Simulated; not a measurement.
## Nudged elastic band run: BH6O2P

input.yaml

```yaml
crystal:
  periodic: [false, false, false]
  atoms:
    - { symbol: B, position_ang: [0.282243, 1.34389, 0.266079] }
    - { symbol: H, position_ang: [-0.509116, 1.923239, -0.442496] }
    - { symbol: O, position_ang: [1.516901, 0.967802, -0.166839] }
    - { symbol: O, position_ang: [-0.08575, 1.071584, 1.539392] }
    - { symbol: H, position_ang: [-1.728998, -1.498693, -1.349202] }
    - { symbol: P, position_ang: [-0.975937, -2.359436, -0.491516] }
    - { symbol: H, position_ang: [1.68154, 1.210122, -1.082165] }
    - { symbol: H, position_ang: [0.61595, 0.61777, 2.022486] }
    - { symbol: H, position_ang: [0.275391, -1.812541, -0.912896] }
    - { symbol: H, position_ang: [-1.072122, -1.463636, 0.617055] }
basis:
  gaussian: { orbitals: def2-SVP }
hamiltonian:
  xc: pbe0
neb:
  order_check: false
  images: 2
  f_tol: 0.05
  max_iterations: 60
  climbing: false
  final_atoms:
    - { symbol: B, position_ang: [0.70484851, 0.05017326, -0.0112295] }
    - { symbol: H, position_ang: [-2.81498577, 1.32109292, 0.04642444] }
    - { symbol: O, position_ang: [1.90697115, 0.69217396, -0.02432856] }
    - { symbol: O, position_ang: [-0.36841097, 0.70550015, 0.4999033] }
    - { symbol: H, position_ang: [-3.49277508, 1.65617131, -0.0507408] }
    - { symbol: P, position_ang: [0.39515077, -1.69985653, -0.80269535] }
    - { symbol: H, position_ang: [2.63175406, 0.18133248, -0.39470065] }
    - { symbol: H, position_ang: [-0.13042904, 1.59173327, 0.80143783] }
    - { symbol: H, position_ang: [1.59403203, -2.30762075, -0.31690119] }
    - { symbol: H, position_ang: [-0.42605366, -2.19059907, 0.25272847] }
  initial_path:
    images:
      - { positions_ang: [[0.282243, 1.34389, 0.266079], [-0.509116, 1.923239, -0.442496], [1.516901, 0.967802, -0.166839], [-0.08575, 1.071584, 1.539392], [-1.728998, -1.498693, -1.349202], [-0.975937, -2.359436, -0.491516], [1.68154, 1.210122, -1.082165], [0.61595, 0.61777, 2.022486], [0.275391, -1.812541, -0.912896], [-1.072122, -1.463636, 0.617055]] }
      - { positions_ang: [[0.32430746, 0.76870041, 0.2580708], [-0.82900411, 1.13411999, -0.43939276], [1.37286059, 1.15201166, -0.27251102], [0.00380309, 0.77585037, 1.55318711], [-1.54229913, -0.44642594, -1.10971208], [-0.58031652, -1.70680569, -0.64958168], [1.60895611, 1.09617969, -1.17210047], [0.52143778, 1.11702607, 2.00844902], [0.28789018, -2.33729714, -0.61728407], [-1.16753345, -1.55325844, 0.44077316]] }
      - { positions_ang: [[0.46517596, 0.3374615, 0.16563463], [-1.59762737, 0.93340463, -0.27641928], [1.50288397, 1.06013565, -0.22500754], [-0.09041723, 0.65382242, 1.20669087], [-2.13022482, 0.6051955, -0.67689168], [-0.12328726, -1.48694586, -0.75330813], [1.92569412, 0.75324986, -0.94294568], [0.27264477, 1.4416805, 1.60143297], [0.72743719, -2.50232373, -0.41861913], [-0.95217733, -1.79557946, 0.31933098]] }
      - { positions_ang: [[0.70484851, 0.05017326, -0.0112295], [-2.81498577, 1.32109292, 0.04642444], [1.90697115, 0.69217396, -0.02432856], [-0.36841097, 0.70550015, 0.4999033], [-3.49277508, 1.65617131, -0.0507408], [0.39515077, -1.69985653, -0.80269535], [2.63175406, 0.18133248, -0.39470065], [-0.13042904, 1.59173327, 0.80143783], [1.59403203, -2.30762075, -0.31690119], [-0.42605366, -2.19059907, 0.25272847]] }
```

Launched with:

```bash
$ dft run input.yaml --threads 2 --pin off --max-ram 3072MiB --backend cpu --events-out ev --progress --plain --runs-dir out
```

Output, in part (warnings, iteration lines, the closing report on the highest movable image, with atoms numbered from 0):

```
NEB end point (image 0): max|allowed force component| = 2.689e-2 eV/Å (the criterion of neb.relax_end_points is 1.000e-2)
NEB end point (image 3): max|allowed force component| = 2.575e-2 eV/Å (the criterion of neb.relax_end_points is 1.000e-2)
NEB iter   1: max|band force component| = 1.561e1 eV/Å  barrier→ = 8.6961 eV  barrier← = 8.4982 eV  Δτ_max = 0.1965 Å  (100 SCF iters)
NEB iter   2: max|band force component| = 5.073e0 eV/Å  barrier→ = 3.6735 eV  barrier← = 3.4755 eV  Δτ_max = 0.2000 Å  (63 SCF iters)
NEB iter   3: max|band force component| = 2.606e0 eV/Å  barrier→ = 3.1495 eV  barrier← = 2.9516 eV  Δτ_max = 0.2000 Å  (62 SCF iters)
NEB iter   4: max|band force component| = 1.626e0 eV/Å  barrier→ = 2.3063 eV  barrier← = 2.1083 eV  Δτ_max = 0.1847 Å  (63 SCF iters)
NEB iter   5: max|band force component| = 2.252e0 eV/Å  barrier→ = 1.9748 eV  barrier← = 1.7768 eV  Δτ_max = 0.0954 Å  (63 SCF iters)
NEB iter   6: max|band force component| = 1.238e0 eV/Å  barrier→ = 1.7538 eV  barrier← = 1.5559 eV  Δτ_max = 0.0957 Å  (59 SCF iters)
NEB iter   7: max|band force component| = 8.678e-1 eV/Å  barrier→ = 1.5460 eV  barrier← = 1.3480 eV  Δτ_max = 0.0972 Å  (58 SCF iters)
NEB iter   8: max|band force component| = 4.281e-1 eV/Å  barrier→ = 1.3614 eV  barrier← = 1.1635 eV  Δτ_max = 0.1273 Å  (58 SCF iters)
NEB iter   9: max|band force component| = 5.450e-1 eV/Å  barrier→ = 1.1894 eV  barrier← = 0.9915 eV  Δτ_max = 0.0651 Å  (58 SCF iters)
NEB iter  10: max|band force component| = 5.831e-1 eV/Å  barrier→ = 1.1301 eV  barrier← = 0.9322 eV  Δτ_max = 0.0323 Å  (59 SCF iters)
NEB iter  11: max|band force component| = 3.338e-1 eV/Å  barrier→ = 1.1151 eV  barrier← = 0.9172 eV  Δτ_max = 0.0322 Å  (60 SCF iters)
NEB iter  12: max|band force component| = 1.444e-1 eV/Å  barrier→ = 1.1065 eV  barrier← = 0.9086 eV  Δτ_max = 0.0649 Å  (60 SCF iters)
NEB iter  13: max|band force component| = 1.634e-1 eV/Å  barrier→ = 1.0538 eV  barrier← = 0.8558 eV  Δτ_max = 0.0639 Å  (59 SCF iters)
NEB iter  14: max|band force component| = 1.590e-1 eV/Å  barrier→ = 1.0037 eV  barrier← = 0.8057 eV  Δτ_max = 0.0641 Å  (59 SCF iters)
NEB iter  15: max|band force component| = 1.224e-1 eV/Å  barrier→ = 0.9397 eV  barrier← = 0.7417 eV  Δτ_max = 0.0640 Å  (52 SCF iters)
NEB iter  16: max|band force component| = 1.616e-1 eV/Å  barrier→ = 0.8746 eV  barrier← = 0.6767 eV  Δτ_max = 0.0322 Å  (52 SCF iters)
NEB iter  17: max|band force component| = 1.711e-1 eV/Å  barrier→ = 0.8468 eV  barrier← = 0.6488 eV  Δτ_max = 0.0323 Å  (51 SCF iters)
NEB iter  18: max|band force component| = 1.773e-1 eV/Å  barrier→ = 0.8085 eV  barrier← = 0.6106 eV  Δτ_max = 0.0311 Å  (51 SCF iters)
NEB iter  19: max|band force component| = 1.698e-1 eV/Å  barrier→ = 0.7923 eV  barrier← = 0.5943 eV  Δτ_max = 0.0322 Å  (51 SCF iters)
NEB iter  20: max|band force component| = 1.788e-1 eV/Å  barrier→ = 0.7609 eV  barrier← = 0.5629 eV  Δτ_max = 0.0322 Å  (51 SCF iters)
NEB iter  21: max|band force component| = 1.779e-1 eV/Å  barrier→ = 0.7290 eV  barrier← = 0.5311 eV  Δτ_max = 0.0322 Å  (51 SCF iters)
NEB iter  22: max|band force component| = 1.657e-1 eV/Å  barrier→ = 0.7050 eV  barrier← = 0.5071 eV  Δτ_max = 0.0320 Å  (49 SCF iters)
NEB iter  23: max|band force component| = 1.450e-1 eV/Å  barrier→ = 0.6739 eV  barrier← = 0.4759 eV  Δτ_max = 0.0321 Å  (52 SCF iters)
NEB iter  24: max|band force component| = 1.155e-1 eV/Å  barrier→ = 0.6514 eV  barrier← = 0.4535 eV  Δτ_max = 0.0321 Å  (48 SCF iters)
NEB iter  25: max|band force component| = 9.977e-2 eV/Å  barrier→ = 0.6319 eV  barrier← = 0.4340 eV  Δτ_max = 0.0323 Å  (52 SCF iters)
NEB iter  26: max|band force component| = 1.046e-1 eV/Å  barrier→ = 0.6096 eV  barrier← = 0.4117 eV  Δτ_max = 0.0322 Å  (52 SCF iters)
NEB iter  27: max|band force component| = 1.059e-1 eV/Å  barrier→ = 0.5908 eV  barrier← = 0.3928 eV  Δτ_max = 0.0645 Å  (51 SCF iters)
NEB iter  28: max|band force component| = 1.051e-1 eV/Å  barrier→ = 0.5622 eV  barrier← = 0.3643 eV  Δτ_max = 0.0645 Å  (60 SCF iters)
NEB iter  29: max|band force component| = 1.338e-1 eV/Å  barrier→ = 0.5192 eV  barrier← = 0.3212 eV  Δτ_max = 0.0322 Å  (60 SCF iters)
NEB iter  30: max|band force component| = 1.384e-1 eV/Å  barrier→ = 0.5152 eV  barrier← = 0.3172 eV  Δτ_max = 0.0322 Å  (52 SCF iters)
NEB iter  31: max|band force component| = 1.317e-1 eV/Å  barrier→ = 0.5172 eV  barrier← = 0.3192 eV  Δτ_max = 0.0322 Å  (51 SCF iters)
NEB iter  32: max|band force component| = 1.195e-1 eV/Å  barrier→ = 0.5199 eV  barrier← = 0.3219 eV  Δτ_max = 0.0322 Å  (51 SCF iters)
NEB iter  33: max|band force component| = 1.052e-1 eV/Å  barrier→ = 0.5185 eV  barrier← = 0.3206 eV  Δτ_max = 0.0322 Å  (52 SCF iters)
NEB iter  34: max|band force component| = 9.663e-2 eV/Å  barrier→ = 0.5154 eV  barrier← = 0.3175 eV  Δτ_max = 0.0322 Å  (51 SCF iters)
NEB iter  35: max|band force component| = 9.488e-2 eV/Å  barrier→ = 0.5098 eV  barrier← = 0.3118 eV  Δτ_max = 0.0322 Å  (53 SCF iters)
NEB iter  36: max|band force component| = 9.375e-2 eV/Å  barrier→ = 0.5046 eV  barrier← = 0.3066 eV  Δτ_max = 0.0644 Å  (53 SCF iters)
NEB iter  37: max|band force component| = 8.164e-2 eV/Å  barrier→ = 0.4975 eV  barrier← = 0.2996 eV  Δτ_max = 0.1288 Å  (60 SCF iters)
NEB iter  38: max|band force component| = 8.570e-2 eV/Å  barrier→ = 0.4901 eV  barrier← = 0.2922 eV  Δτ_max = 0.0644 Å  (59 SCF iters)
NEB iter  39: max|band force component| = 1.039e-1 eV/Å  barrier→ = 0.4853 eV  barrier← = 0.2874 eV  Δτ_max = 0.0322 Å  (60 SCF iters)
NEB iter  40: max|band force component| = 9.930e-2 eV/Å  barrier→ = 0.4863 eV  barrier← = 0.2883 eV  Δτ_max = 0.0322 Å  (53 SCF iters)
NEB iter  41: max|band force component| = 8.405e-2 eV/Å  barrier→ = 0.4860 eV  barrier← = 0.2880 eV  Δτ_max = 0.0207 Å  (52 SCF iters)
NEB iter  42: max|band force component| = 6.474e-2 eV/Å  barrier→ = 0.4841 eV  barrier← = 0.2861 eV  Δτ_max = 0.0142 Å  (53 SCF iters)
NEB iter  43: max|band force component| = 4.190e-2 eV/Å  barrier→ = 0.4825 eV  barrier← = 0.2846 eV  Δτ_max = 0.0000 Å  (96 SCF iters)
Total energy: -14143.19913934 eV, -519.7529817662 hartree
Atom 0 at     0.119129     1.017910     0.474439 Å, force    -0.236451     0.532310     0.065561 eV/Å
Atom 1 at    -0.941548     0.775909    -0.111570 Å, force     0.782987     0.105569     0.106468 eV/Å
Atom 2 at     1.407417     0.927638     0.037135 Å, force    -0.184107     0.059272     0.047326 eV/Å
Atom 3 at    -0.106766     1.516909     1.709765 Å, force     0.018199     0.331519     0.155359 eV/Å
Atom 4 at    -1.505774    -0.702149    -1.328993 Å, force     0.365274    -0.898959    -0.220361 eV/Å
Atom 5 at    -0.243761    -1.329407    -0.984667 Å, force    -0.148806    -0.266883    -0.071101 eV/Å
Atom 6 at     1.522960     0.337101    -0.722248 Å, force    -0.251499     0.184970     0.052391 eV/Å
Atom 7 at     0.717572     1.843858     2.086018 Å, force     0.118218    -0.106161     0.230118 eV/Å
Atom 8 at    -0.306712    -2.661805    -1.480902 Å, force    -0.504901    -0.074056    -0.334461 eV/Å
Atom 9 at    -0.662415    -1.725861     0.320921 Å, force     0.041085     0.132420    -0.031299 eV/Å
Dipole moment:     0.080894    -0.220712    -0.148830 e Å
```

The run converged. No image climbed, so the highest image needn't sit at the top of the path. A band with more images between the same ends climbed to 2.52 eV, so this one has probably stepped over the top. So few images can step over the top or miss a turn of the path. The orbitals stay closed-shell, which can raise the energy where a bond breaks towards radicals; this wasn't checked here.

Final band (atoms are numbered from 1 in the order of the input):

| image | path coordinate (Å) | energy (eV) | B1–H2 (Å) | H5–P6 (Å) | B1–P6 (Å) |
| --- | --- | --- | --- | --- | --- |
| 0 | 0.00 | 0.00 | 1.21 | 1.43 | 3.98 |
| 1 | 2.95 | 0.48 | 1.24 | 1.45 | 2.79 |
| 2 | 5.90 | 0.29 | 2.91 | 2.71 | 1.95 |
| 3 | 8.85 | 0.20 | 3.74 | 5.19 | 1.95 |

Time of the run: 4.2 min on 2 threads of Arm Neoverse N1, with other jobs on the host, peak memory 0.17 GiB.
